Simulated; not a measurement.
A geometry relaxed with B3LYP-D3(BJ)/def2-TZVP, charge 0, multiplicity 2:

```xyz
4

Cl    -1.4887    -1.3924    -0.1893
Ge    -0.0007     0.0009     0.5680
Cl    -0.4609     1.9852    -0.1929
Cl     1.9503    -0.5937    -0.1859
```

### Question
Write the SMILES and the bond lengths and angles.

### Answer
`[Cl][Ge]([Cl])[Cl]`
Bonds (Å): Cl1–Ge2 2.175, Ge2–Cl3 2.175, Ge2–Cl4 2.175. Angles (°): Cl1–Ge2–Cl3 108.5, Cl1–Ge2–Cl4 108.5, Cl3–Ge2–Cl4 108.5.
